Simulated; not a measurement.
`N[SiH](F)P` + `CO[SiH2][SeH]` → `CO[SiH2]P` + `N[SiH](F)[SeH]`  (redistribution)

Gas-phase electronic energies from the program, PBE0-D4/def2-TZVP geometries. CCSD(T)/CBS is the MP2 limit (def2-TZVPP, def2-QZVPP) plus CCSD(T) − MP2 in def2-TZVPP, frozen cores. Functionals use def2-TZVPP. For Se outer-core shells are correlated without core-valence functions, which leaves a few kJ/mol of doubt a bond. Scalar relativity is left out up to krypton. One conformer a species, not always the lowest.

| level | ΔE (kcal/mol) |
| --- | --- |
| r2SCAN-D4 | 0.4 |
| MP2/def2-TZVPP | 0.6 |
| HF/def2-QZVPP | 0.8 |
| HF/CBS(def2) | 0.8 |

(1) What does CCSD(T)/CBS give? (Estimate.)

Largest T1 diagnostic among the species: 0.012.

## Answers

(1) Computed: +0.6 kcal/mol. The listed levels differ from it by -0.2, 0.0, 0.2, 0.2 kcal/mol.

CCSD(T)/CBS has its own doubt, a few kJ/mol and more with outer-core shells, so smaller differences from it don't rank the levels.

Wall times of runs on species here: PBE0-D4/def2-TZVP vibrational analysis (3 runs), 99 s to 3.6 min each. They ran on 2 to 4 threads of Arm Neoverse N1 or Arm Neoverse V1 (where recorded). Some shared hosts; development build.
